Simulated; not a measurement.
The neptunium ion Np3+, 90 electrons, occupied as [Rn] 5f4.

Calculated with a radial shooting solver on a logarithmic mesh with Libxc functionals: scalar-relativistic Kohn-Sham, r2SCAN, spin-unpolarised, spherical densities, finite nucleus; meta-GGA in the generalised Kohn-Sham scheme; Fermi nuclear charge, rms radius 5.7436 fm.

Energy parts (hartree):
part                       energy
total                 -28750.3242
kinetic                33921.4682
electron-nucleus      -72795.3905
Hartree                10604.3268
exchange-correlation    -480.7287

Orbitals (lengths in bohr, moments of r in powers of bohr):
orbital,occ.,eigenvalue (hartree),<r>,<r^2>
1s,2,-4379.837,0.01344,0.0002541
2s,2,-824.4413,0.05639,0.003788
2p,6,-682.8380,0.05269,0.003406
3s,2,-210.1304,0.1454,0.02423
3p,6,-170.7829,0.1499,0.02609
3d,10,-137.0339,0.1365,0.02178
4s,2,-54.87991,0.3146,0.1116
4p,6,-41.98550,0.3390,0.1304
4d,10,-29.10583,0.3518,0.1424
4f,14,-15.54873,0.3475,0.1412
5s,2,-12.97562,0.6548,0.4789
5p,6,-8.97856,0.7363,0.6081
5d,10,-4.76006,0.8621,0.8443
5f,4,-0.97846,1.344,2.187
6s,2,-2.71656,1.440,2.312
6p,6,-1.73866,1.743,3.397
6d,0,-0.80572,2.472,6.928
7s,0,-0.77167,3.257,11.80

The highest occupied level is 5f at -26.625 eV. The density falls to 0.001 e/bohr^3 at r = 3.55 bohr.

Run on one thread of a shared host, so times are rough (Arm Neoverse N1): 0.23 s of CPU time, 0.23 s wall, 12 iterations on 2297 mesh points.
